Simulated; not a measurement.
Caution, from a PySCF single point (B3LYP-D3(BJ)/def2-TZVP) at this geometry: the restricted solution is unstable towards spin-unrestricted or complex orbitals, so a lower solution exists and this singlet may not be the ground state. This singlet lies 0.59 eV above the relaxed triplet at the level B3LYP/cc-pVTZ // B3LYP-D3(BJ)/def2-TZVP (unnamed code); other levels give the other order.

A geometry relaxed with B3LYP-D3(BJ)/def2-TZVP run with the unnamed code, charge 0, multiplicity 1:

```xyz
14

C     -1.4739    -1.0333     0.3292
H      0.2205     2.5180    -1.1335
C     -0.1867    -0.7151    -0.0366
H      0.6046    -2.6475    -0.5468
H      1.0073     2.1843     1.3740
H      0.8301     0.4688     2.0571
C      0.7905    -1.5840    -0.4631
H     -0.4445     1.0082    -1.9815
C     -0.0236     1.4637    -1.0980
C      0.1867     0.7151     0.0366
H     -2.1575    -0.2605     0.6463
C      0.7070     1.1537     1.2318
H      1.7719    -1.2165    -0.7219
H     -1.8324    -2.0548     0.3063
```

Task: Write the SMILES of this molecule.

Result: `[CH2]C(=C)C([CH2])=C`
